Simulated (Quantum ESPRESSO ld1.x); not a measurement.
The numbers below are computed, except where a source is named.
All-electron atom: Ac85+ in [He] 2s1 5p1 (not the ground configuration). Code: ld1.x of Quantum ESPRESSO 7.5. Model: Dirac Kohn-Sham, LDA (Slater exchange, Perdew-Zunger correlation), spin-unpolarised, spherical densities, point nucleus; open shells fill j = l - 1/2 first.

Normalised radial functions P(r) = r R(r) (large component), r in bohr:

```
   r/bohr * 1s1/2, o 5p3/2 (the largest magnitude, 6.88, reaches the edge; | marks zero, & curves that meet)
 0.001044                             o          *
 0.001327                             o           *
 0.001701                             o              *
 0.002162                             o                *
 0.002771                             o                  *
 0.003551                             o                     *
 0.004514                             o                       *
 0.005784                             |o                        *
 0.007353                             |o                         *
 0.009423                             |o                         *
  0.01207                             | o                       *
  0.01535                             | o                    *
  0.01967                             |  o               *
  0.02501                             |  o          *
  0.03204                             |  o     *
  0.04106                             |  o *
   0.0522                             |o*
  0.06689                           o |*
  0.08504                         o   *
    0.109                         o   *
   0.1396                            o*
   0.1775                             *   o
   0.2275                             *    o
   0.2892                             &
   0.3706                       o     *
   0.4749                      o      *
   0.6037                         o   *
   0.7736                            o*
   0.9835                             &
     1.26                             &
```

1s1/2: eigenvalue -119124 eV, 0 radial nodes, <r> = 0.0143 bohr, 90 % of the charge inside 0.0263 bohr. 5p3/2 (empty): eigenvalue -4134.5 eV, 3 radial nodes at r = 0.0576, 0.146, 0.294 bohr, <r> = 0.408 bohr, 90 % of the charge inside 0.570 bohr.

Time and hardware: the calculation behind this took 0.59 s of wall time on one thread (processor not recorded).
